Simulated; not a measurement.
Consider the isomerisation: `N[CH2][Zn][SiH3]` → `C[SiH2][Zn][NH2]`.

Calculated with an electronic-structure code (gas phase, PBE0-D4/def2-TZVP geometries, no zero-point term in ΔE). CBS: MP2 limit from def2 TZ/QZ plus the TZ coupled-cluster correction, frozen cores. DFT in def2-TZVPP. Scalar relativity is left out up to krypton. Each species was taken in one conformer, which may not be the lowest.

```json
{"species": "`N[CH2][Zn][SiH3]`", "PBE-D4 energy (Eh)": "-2165.43710"}
{"species": "`C[SiH2][Zn][NH2]`", "PBE-D4 energy (Eh)": "-2165.48626"}
```

**Question.** Work out ΔE.

**Answer.** ΔE = (-2165.48626) − (-2165.43710) = -0.04916 Eh = -30.8 kcal/mol. CCSD(T)/CBS gives -34.6 kcal/mol.

Largest T1 diagnostic among the species: 0.014.

At CCSD(T), def2-SVP lies +7.2 kcal/mol from the extrapolated value and def2-TZVPP +1.0 kcal/mol. From BLYP to BHLYP (50 % exact exchange), in def2-TZVPP and without D4, ΔE moves by −2.6 kcal/mol. Leaving LDA and LC-ωPBE aside and taking each functional with its dispersion term where it has one, the values, not all of them listed here, spread over 4.1 kcal/mol, from PBE-QIDH to revPBE-D4.

Wall-clock times of runs on species here (11 atoms): revPBE-D4/def2-TZVPP single point (2 runs), 1.4 to 4.2 s each; PBE0-D4/def2-TZVP vibrational analysis (2 runs), 91 s to 4.9 min each. They ran on 4 threads of Intel Xeon at 2.5 GHz (where recorded). Some hosts were shared, so the times are rough. The program was a development build.
